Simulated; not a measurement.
Exchange energies: the exact (Fock) value of the Kohn-Sham orbitals and density-functional approximations, as 100 (|E| - |E exact|)/|E exact|, negative where the magnitude is too small. Species: C3+ [He] 2s1; Nd53+ [He] 2s2 2p3; Yb [Xe] 4f14 6s2. Calculated with a radial shooting solver on a logarithmic mesh with Libxc functionals: non-relativistic Kohn-Sham, PBE, spin-polarised, spherical densities, point nucleus. Every spin shell is full or empty, so the densities are truly spherical. Functionals are evaluated on that one density, not self-consistently.

functional,C3+,Nd53+,Yb
exact (hartree),-3.94226,-74.7068,-275.800
LDA,-13.31,-9.48,-3.79
PBE,-1.28,-1.02,-0.07
PBEsol,-5.59,-4.21,-1.63
revPBE,+0.04,-0.32,+0.02
OPTX,-0.14,+0.01,+2.00
WC,-3.31,-2.27,-0.39
AM05,-10.39,-7.90,-3.57
SOGGA,-5.76,-4.30,-1.64
B86b,-0.38,-0.33,+0.29
EV93,+4.40,+1.79,-0.19
APBE,+0.28,+0.18,+0.56
TPSS,+0.37,+0.02,-0.13
SCAN,-0.10,+0.01,+0.29
r2SCAN,-0.15,-0.23,+0.05
MVS,-0.23,-0.48,+0.25

Cost: 3 timed runs behind this needed 0.13 to 0.46 s of wall time each, on one thread (processor not recorded).
